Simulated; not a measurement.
Results of a calculation; reference values are marked as such.
The astatine ion At61+, 24 electrons, occupied as [Ar] 3d6.

Code: a radial shooting solver on a logarithmic mesh with Libxc functionals. Model: scalar-relativistic Kohn-Sham, exchange-only LDA, spin-polarised, spherical densities, point nucleus; open shells are filled with parallel spins first (spin-orbit coupling, left out, can overturn this in heavy ions).

Energy parts (hartree):
total: -19267.1261
kinetic: 22464.5322
electron-nucleus: -44103.4563
Hartree: 2610.8722
exchange: -239.0743

Orbitals (lengths in bohr, moments of r in powers of bohr; r(90%) holds 90 % of the orbital's charge):
| orbital | occ. | eigenvalue (hartree) | r(90%) | <r^4> |
|---|---|---|---|---|
| 1s up | 1 | -3677.527 | 0.0281 | 2.950e-07 |
| 1s down | 1 | -3677.499 | 0.0281 | 2.949e-07 |
| 2s up | 1 | -789.9252 | 0.0996 | 0.00004107 |
| 2s down | 1 | -789.0931 | 0.0996 | 0.00004098 |
| 2p up | 3 | -694.8770 | 0.0955 | 0.00003469 |
| 2p down | 3 | -694.1730 | 0.0954 | 0.00003458 |
| 3s up | 1 | -293.5970 | 0.233 | 0.001261 |
| 3s down | 1 | -292.6291 | 0.234 | 0.001268 |
| 3p up | 3 | -266.2275 | 0.239 | 0.001362 |
| 3p down | 3 | -265.2738 | 0.239 | 0.001371 |
| 3d up | 5 | -242.5317 | 0.220 | 0.0009591 |
| 3d down | 1 | -241.3632 | 0.221 | 0.0009685 |

The highest occupied level is 3d down at -6567.8 eV. Summed over all electrons, <r^2> = 0.4169 bohr^2, which gives a Langevin (diamagnetic) susceptibility term of -0.33 x 10^-6 cm^3/mol. For comparison, the ionisation energy in NIST's Atomic Spectra Database is 6604 eV (theoretical). In exact Kohn-Sham theory the highest level is minus the ionisation energy, but local and semilocal functionals leave it too shallow, through self-interaction and a potential that decays too fast; potentials with the right tail come closer. Spin moment in Bohr magnetons: 4.

Time and hardware: the calculation behind this took 0.14 s of wall time on one thread (processor not recorded).
